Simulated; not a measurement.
Reactions of CH$_{5}$FOSeSi, SMILES `OC(F)([SiH3])[SeH]`.

Isolated molecules relaxed with PBE0-D4/def2-TZVP; ΔE leaves out vibrations. CCSD(T)/CBS adds triple-zeta CCSD(T) − MP2 to the extrapolated MP2 energy (def2 sets, frozen cores). This one scheme is used for every species. DFT in def2-TZVPP. For Ge, Se outer-core shells are correlated without core-valence functions, which leaves a few kJ/mol of doubt a bond. Scalar relativity is left out up to krypton. Each species was taken in one conformer, which may not be the lowest.

```csv
reaction,PBE-D4 (kJ/mol),ωB97X-V (kJ/mol),r2SCAN-D4 (kJ/mol)
`OC(F)([SiH3])[SeH]` + `C[CH2][AlH2]` → `C[CH2][AlH][SeH]` + `OC(F)[SiH3]`,-172,-177,-180
`OC(F)([SiH3])[SeH]` + H₂S → `OC(F)([SiH3])S` + H₂Se,-8,-11,-10
`OC(F)([SiH3])[SeH]` + `[NH2][GeH2][F]` → `[NH2][GeH]([F])[SiH3]` + `OC(F)[SeH]`,-51,-44,-47
`OC(F)([SiH3])[SeH]` + H₂ → `FC([SiH3])[SeH]` + H₂O,-72,-77,-72
`OC(F)([SiH3])[SeH]` + CH₄ → `CC(O)(F)[SeH]` + SiH₄,-3,-12,-8
`OC(F)([SiH3])[SeH]` + `[OH][AlH][OH]` → `[OH][Al]([OH])[SeH]` + `OC(F)[SiH3]`,-147,-155,-157
`OC(F)([SiH3])[SeH]` → `OC(F)[SeH]` + `[SiH2]`,211,214,224
`OC(F)([SiH3])[SeH]` + H₂ → `OC(F)[SeH]` + SiH₄,-47,-55,-50
`OC(F)([SiH3])[SeH]` + `B1O[SiH2]1` → `[SeH][SiH]1BO1` + `OC(F)[SiH3]`,-110,-114,-114
`OC(F)([SiH3])[SeH]` + PH₃ → `P[SeH]` + `OC(F)[SiH3]`,-56,-59,-57
```

(1) Give the CCSD(T)/CBS values in the same order. (An estimate is asked.)

Largest T1 diagnostic: 0.017, for `B1O[SiH2]1`.

Answers

(1) Computed: -182, -7, -42, -87, -9, -159, 206, -50, -115, -59 kJ/mol.

Wall-clock times of runs on species here (2 to 11 atoms): PBE0-D4/def2-TZVPP single point (23 runs), 0.05 to 12 s each; PBE0-D4/def2-TZVP vibrational analysis (19 runs), 0.15 s to 5.5 min each. They ran on 2 to 4 threads of various AMD EPYC, Arm Neoverse and Intel Xeon processors (where recorded). Some hosts were shared with other jobs. The program was a development build.
